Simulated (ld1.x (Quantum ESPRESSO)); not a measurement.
The numbers below are computed, except where a source is named.
## Hardness and transferability of assorted potentials

Generated with ld1.x 7.5 (TM, RRKJ, ultrasoft, PAW), atompaw 4.2 or ONCVPSP 4.0.1. The cutoff is in Ry: for ld1.x and atompaw files where the sum of valence levels is converged to 10 mRy in a Bessel basis, for ONCV files where the hardest occupied wave has 1 mHa per electron of residual kinetic energy. The error is the largest all-electron minus pseudo excitation energy over each file’s own test configurations (ionisations up to +4, promotions, holes and added fractions of an electron), all of which were solved. The labels leave out finer settings (local radius, basis sizes, second energies), which also bear on the numbers. Spin-polarised tests are not counted. The rows are a selection from randomly drawn settings: files with unsolved tests, undetermined cutoffs or missed reference levels are left out.

| element | potential | cutoff (Ry) | largest error (meV) | bound ghosts |
| --- | --- | --- | --- | --- |
| As | RRKJ, PBE, scalar-relativistic, rc 1.40/1.80/0.95 (spd), local s, core correction yes, reference 3d10 4s2 4p3 | 260 | -974 | none |
| As | TM, LDA (PZ), scalar-relativistic, rc 1.55/2.15 (sp), local smoothed, core correction no, reference 4s1.5 4p3.5 | 25 | +428 | none |
| Sn | TM, PBEsol, fully relativistic, rc 1.95/2.40/1.70 (spd), local s, core correction no, reference 4d10 5s1.5 5p2.5 | 80 | -239 | none |
| Tm | ultrasoft, PBE, scalar-relativistic, rc 1.95/2.10/3.70/0.90 (spdf), local smoothed, core correction no, reference 4f13 5s2 5p6 5d0 6s1.5 6p0 | 260 | -42 | none |
| Bk | RRKJ, PBE, scalar-relativistic, rc 2.75/3.60/4.10 (spd), local s, core correction no, reference 6d1 7s2 7p0 | 8 | +119 | none |

Q: Fill in the row for Lu: TM semilocal, LDA (PZ), scalar-relativistic, rc 3.05/3.20/2.40/1.25 (spdf), local d, core correction no, reference 4f14 5d1 6s1.75 6p0.25.

A: cutoff 300 Ry, largest error -1009 meV, bound ghosts: none.

Q: Fill in the row for Co: TM, PBE, scalar-relativistic, rc 2.35/3.05/1.42 (spd), local smoothed, core correction yes, reference 3d7 4s1 4p0.

A: cutoff 120 Ry, largest error -238 meV, bound ghosts: none.

Q: Fill in the row for Po: TM, PBE, scalar-relativistic, rc 1.80/2.05/1.70 (spd), local p, core correction no, reference 5d10 6s2 6p4.

A: cutoff 60 Ry, largest error -244 meV, bound ghosts: none.

Run times: 8 timed runs behind this needed 1.6 to 6.5 s of wall time each (median 3.1 s), on one thread (processor not recorded).
